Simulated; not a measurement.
Species: Np32+. Configuration: [Kr] 4d10 4f14 5s1. Calculated with a radial shooting solver on a logarithmic mesh with Libxc functionals: Dirac Kohn-Sham, LB94 model potential, spin-unpolarised, spherical densities, finite nucleus; Fermi nuclear charge, rms radius 5.7436 fm.

Unscreened Slater integrals over Kohn-Sham orbitals (cm^-1). Large and small components are both included. Empty in this configuration: 5p1/2.

| integral | value |
|---|---|
| F0(5s1/2,5s1/2) | 330810 |
| F0(5s1/2,4f7/2) | 394920 |
| G3(5s1/2,4f7/2) | 47240 |
| F0(5s1/2,4f5/2) | 396090 |
| G3(5s1/2,4f5/2) | 46212 |
| F0(5s1/2,4d5/2) | 392160 |
| G2(5s1/2,4d5/2) | 49223 |
| F0(5s1/2,5p1/2) | 327960 |
| G1(5s1/2,5p1/2) | 225640 |
| F0(4f7/2,4f7/2) | 591940 |
| F2(4f7/2,4f7/2) | 308770 |
| F4(4f7/2,4f7/2) | 200220 |
| F6(4f7/2,4f7/2) | 146060 |
| F0(4f7/2,4f5/2) | 596120 |
| F2(4f7/2,4f5/2) | 310410 |
| F4(4f7/2,4f5/2) | 201160 |
| G2(4f7/2,4f5/2) | 307360 |
| G4(4f7/2,4f5/2) | 199280 |
| G6(4f7/2,4f5/2) | 145360 |
| F0(4f7/2,4d5/2) | 573210 |
| F2(4f7/2,4d5/2) | 285450 |
| F4(4f7/2,4d5/2) | 185090 |
| G1(4f7/2,4d5/2) | 306040 |
| G3(4f7/2,4d5/2) | 205910 |
| G5(4f7/2,4d5/2) | 149680 |
| F0(4f7/2,5p1/2) | 390160 |
| G4(4f7/2,5p1/2) | 43336 |
| F0(4f5/2,4f5/2) | 600410 |
| F2(4f5/2,4f5/2) | 312200 |
| F4(4f5/2,4f5/2) | 202220 |
| F0(4f5/2,4d5/2) | 576880 |
| F2(4f5/2,4d5/2) | 285720 |
| F4(4f5/2,4d5/2) | 184790 |
| G1(4f5/2,4d5/2) | 303110 |
| G3(4f5/2,4d5/2) | 204080 |
| G5(4f5/2,4d5/2) | 148380 |
| F0(4f5/2,5p1/2) | 391330 |
| G2(4f5/2,5p1/2) | 46335 |
| F0(4d5/2,4d5/2) | 564330 |
| F2(4d5/2,4d5/2) | 287880 |
| F4(4d5/2,4d5/2) | 194700 |
| F0(4d5/2,5p1/2) | 387520 |
| G3(4d5/2,5p1/2) | 45268 |
| F0(5p1/2,5p1/2) | 325260 |

Time and hardware: the calculation behind this took 0.29 s of wall time on one thread (processor not recorded).
